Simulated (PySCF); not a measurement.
C₇H₈O, charge +1, doublet, at a GFN2-xTB geometry of the parent state, the p-cresol anion, not relaxed for the cation (a state made from the parent by changing its charge; the spin is typed, not shown lowest).

Here is a job for PySCF.
```python
from pyscf import gto, scf, dft

mol = gto.M(
    atom='''
C    -2.85244637    0.12104586    0.40364234
C    -1.35653744    0.04384248    0.19780971
C    -0.51317418    0.69714256    1.07399337
C     0.92427427    0.64301766    0.86077453
C     1.40476273   -0.06894844   -0.22366714
O     2.79780312   -0.12966404   -0.44173020
C     0.57900027   -0.72601675   -1.10521236
C    -0.85612172   -0.66557300   -0.88207204
H    -3.33705407   -0.81257766    0.11131366
H    -3.09489473    0.32359776    1.44835031
H    -3.28751045    0.92314510   -0.20134839
H    -0.89948791    1.25305374    1.92222612
H     1.59857798    1.15407491    1.54432546
H     3.19369358    0.38431560    0.27066129
H     0.98402782   -1.27492021   -1.94397149
H    -1.51832279   -1.18043904   -1.56932591
''',
    basis='sto-3g',
    charge=1,
    spin=1,
    verbose=4,
)

mf = dft.ROKS(mol)
mf.xc = 'b3lyp'
mf.kernel()
```

What nuclear repulsion energy does B3LYP/STO-3G run with PySCF give?

340.3830 Eh

Estimate the Mulliken (on the basis functions themselves) charges in atom order that B3LYP/STO-3G returns for this input.

C1 -0.23, C2 0.07, C3 -0.03, C4 -0.05, C5 0.14, O6 -0.09, C7 -0.04, C8 -0.03, H9 0.12, H10 0.12, H11 0.13, H12 0.14, H13 0.13, H14 0.32, H15 0.15, H16 0.14

Predict the number of basis functions from B3LYP/STO-3G.

48

Estimate the total energy that B3LYP/STO-3G returns for this input.

-342.1723 Eh

These values belong to the state on which the SCF converged, which isn't shown to be the lowest.
